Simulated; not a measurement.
`CCB(Cl)Br` + HCl → `CCB(Cl)Cl` + HBr  (ligand exchange at a B–Br bond)

Calculated with an electronic-structure code (gas phase, PBE0-D4/def2-TZVP geometries, no zero-point term in ΔE). CCSD(T)/CBS adds triple-zeta CCSD(T) − MP2 to the extrapolated MP2 energy (def2 sets, frozen cores). This one scheme is used for every species. Functionals use def2-TZVPP. HSE06 is defined as in plane-wave codes. For Br outer-core shells are correlated without core-valence functions, which leaves a few kJ/mol of doubt a bond. Scalar relativity is left out up to krypton. Each species was taken in one conformer, which may not be the lowest.

```tsv
level	ΔE (kJ/mol)	difference from CCSD(T)/CBS
B97M-V	-13.9	-7.4
PBE0-D4	-10.1	-3.6
r2SCAN0-D4	-10.8	-4.3
HSE06-D4	-10.0	-3.5
CAM-B3LYP-D4	-13.4	-6.9
HF/def2-SVP	-21.1	-14.6
HF/def2-TZVPP	-13.4	-6.9
SCS-MP2/def2-TZVPP	-7.8	-1.3
CCSD(T)/def2-TZVPP	-8.2	-1.7
CCSD/CBS(def2)	-6.9	-0.4
CCSD(T)/CBS	-6.5	0
```

**Question.** What do rigid-rotor, harmonic-oscillator terms from PBE0-D4/def2-TZVP frequencies (298.15 K, 1 bar) make of the CCSD(T)/CBS value? (An estimate is asked.)

**Answer.** The program gave: ΔZPE = -0.5 kJ/mol, ΔH = -7.5 kJ/mol, ΔS = 0 J/(mol·K), ΔG = -7.6 kJ/mol. Modes under 50 cm⁻¹ make the entropy rough.

Largest T1 diagnostic among the species: 0.010.

Leaving LDA and LC-ωPBE aside and taking each functional with its dispersion term where it has one, the values, not all of them listed here, spread over 4.9 kJ/mol, from B97M-V to PBE-QIDH. At CCSD(T), def2-SVP lies −13.4 kJ/mol from the extrapolated value and def2-TZVPP −1.7 kJ/mol. In def2-TZVPP, CCSD(T) changes the Hartree–Fock value by +5.2 kJ/mol (the triples alone add +0.4 kJ/mol) and MP2 changes it by +7.3 kJ/mol.

CCSD(T)/CBS has its own doubt, a few kJ/mol and more with outer-core shells, so smaller differences from it don't rank the levels.

Wall times of runs on species here (2 to 10 atoms): LC-wPBE/def2-TZVPP single point (2 runs), 0.55 to 2.5 s each; CCSD(T)/def2-SVP single point (4 runs), 0.1 to 9 s each; B97M-V/def2-TZVPP single point (4 runs), 0.7 to 11 s each; PBE0-D4/def2-TZVP vibrational analysis (4 runs), 1.5 s to 2.9 min each. They ran on 2 to 4 threads of AMD EPYC 7R13 or Arm Neoverse V1 (where recorded). Some hosts were shared, so the times are rough. The program was a development build.
